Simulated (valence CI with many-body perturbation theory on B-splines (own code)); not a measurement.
Values are calculated unless marked as measured or tabulated.
**Ds97+: magnetic and hyperfine properties of the levels**

Method: valence CI with perturbative core correlation (CI+MBPT): three valence electrons over a frozen Dirac-Fock core [Ne], radial functions for each j: 11 s, 11 p, 10 d, 8 f, 5 g, 2 h, with the one-electron correlation potential Σ1 (screened to all orders), the two-electron term Σ2, the three-electron term Σ3, Breit, model QED; selected single and double excitations, second order for the rest, scaled by the run's own slope (own B-spline code, finite nucleus).

The last digits are not significant, and no measured levels were compared; by estimate large intervals hold to a few tenths of a per cent, small ones and those within an open d or f shell to about a per cent.

A/g_I is the dipole constant over the nuclear g factor μ/I (μ in nuclear magnetons, uniformly magnetised nucleus), B/Q the quadrupole constant per barn. Both hold the static response of the core; the bare values leave it out. Large factors of s and p1/2 electrons are usually good to 5 to 10 %; those of open d and f shells near neutrality can be off by tens of per cent, and small factors of p3/2, d and f electrons come from cancelling terms and can be off by a factor of two or in sign, in half-filled shells by more. B is blank for J = 1/2, where it vanishes, and for nearly pure S terms. Energies count from the lowest level.

Levels are named by their leading jj configuration (3d3/2^4 stands for four electrons in 3d with j = 3/2), which in mixed levels can hold well under half, so a name can repeat and another be missing. Letters in brackets count levels of one name in rising energy.

```tsv
Level	E (× 10³ cm⁻¹)	g	A/g_I (MHz)	A/g_I bare	B/Q (MHz/b)	B/Q bare
(3s^2 3p1/2) J=1/2	0.00	0.615	2.52e+07	2.49e+07		
(3s 3p1/2^2) J=1/2	2602.7	1.980	5.93e+07	5.83e+07		
(3s^2 3p3/2) J=3/2	22030	1.300	917000	907000	2080000	2060000
(3s 3p1/2 3p3/2) J=3/2 [a]	24172	1.563	9980000	9810000	1720000	1700000
(3s 3p1/2 3p3/2) J=5/2	24427	1.297	1.74e+07	1.72e+07	1940000	1920000
(3s 3p1/2 3p3/2) J=3/2 [b]	24612	0.961	3290000	3260000	655000	652000
(3s 3p1/2 3p3/2) J=1/2	24836	1.298	-2.67e+07	-2.63e+07		
(3s^2 3d3/2) J=3/2	25275	0.838	57900	86400	625000	626000
(3s 3p1/2 3d3/2) J=3/2 [a]	26954	0.576	-3920000	-3820000	470000	474000
(3s 3p1/2 3d3/2) J=5/2	27233	0.980	1.72e+07	1.69e+07	316000	324000
(3p1/2^2 3p3/2) J=3/2	27270	1.165	5230000	5150000	1370000	1360000
(3s 3p1/2 3d3/2) J=1/2	27648	0.413	-2.74e+07	-2.69e+07		
(3s 3p1/2 3d3/2) J=3/2 [b]	27857	1.240	1.15e+07	1.13e+07	733000	729000
(3s^2 3d5/2) J=5/2	29125	1.170	235000	243000	384000	385000
(3p1/2^2 3d3/2) J=3/2	30082	0.764	500000	511000	383000	391000
(3s 3p1/2 3d5/2) J=5/2 [a]	31316	1.334	4990000	4920000	359000	360000
(3s 3p1/2 3d5/2) J=7/2	31534	1.205	1.22e+07	1.20e+07	251000	254000
(3s 3p1/2 3d5/2) J=5/2 [b]	31680	1.014	194000	216000	327000	327000
(3s 3p1/2 3d5/2) J=3/2	31712	1.113	-1.65e+07	-1.62e+07	202000	203000
(3p1/2^2 3d5/2) J=5/2	34400	1.170	156000	180000	329000	330000
(3s 3p3/2^2) J=5/2	46354	1.426	1.26e+07	1.24e+07	146000	145000
(3s 3p3/2^2) J=1/2	46868	1.939	5.96e+07	5.85e+07		
(3s 3p3/2^2) J=3/2	46961	1.171	-1.08e+07	-1.06e+07	-122000	-120000
(3s 3p3/2 3d3/2) J=5/2 [a]	49003	1.188	9500000	9360000	133000	131000
(3p1/2 3p3/2^2) J=3/2	49157	1.401	3910000	3850000	-162000	-163000
(3s 3p3/2 3d3/2) J=1/2 [a]	49294	2.107	3.74e+07	3.67e+07		
(3s 3p3/2 3d3/2) J=3/2 [a]	49327	1.218	-2040000	-1990000	140000	135000
(3s 3p3/2 3d3/2) J=7/2	49386	1.174	9080000	8940000	2450000	2440000
(3p1/2 3p3/2^2) J=1/2	49412	0.611	9760000	9630000		
(3s 3p3/2 3d3/2) J=5/2 [b]	49462	1.097	1050000	1060000	1290000	1280000
(3s 3p3/2 3d3/2) J=3/2 [b]	49828	1.011	3290000	3260000	-991000	-980000
(3s 3p3/2 3d3/2) J=5/2 [c]	49965	1.001	-90800	-70100	768000	769000
(3s 3p3/2 3d3/2) J=1/2 [b]	50097	0.609	1.86e+07	1.83e+07		
(3p1/2 3p3/2 3d3/2) J=5/2 [a]	51684	0.940	6180000	6090000	-142000	-138000
(3p1/2 3p3/2 3d3/2) J=3/2 [a]	51817	0.849	3520000	3490000	-1140000	-1130000
(3p1/2 3p3/2 3d3/2) J=1/2 [a]	51869	0.159	1.27e+07	1.25e+07		
(3p1/2 3p3/2 3d3/2) J=7/2	51930	0.980	4180000	4130000	2420000	2400000
(3s 3d3/2^2) J=3/2	52178	0.804	-7350000	-7210000	106000	104000
(3p1/2 3p3/2 3d3/2) J=5/2 [b]	52228	1.070	1370000	1360000	1460000	1460000
(3p1/2 3p3/2 3d3/2) J=1/2 [b]	52287	1.715	1.99e+07	1.95e+07
```

A run of the calculation behind this took 82 s of wall time on one thread of Arm Neoverse V1. The host was shared with other jobs.
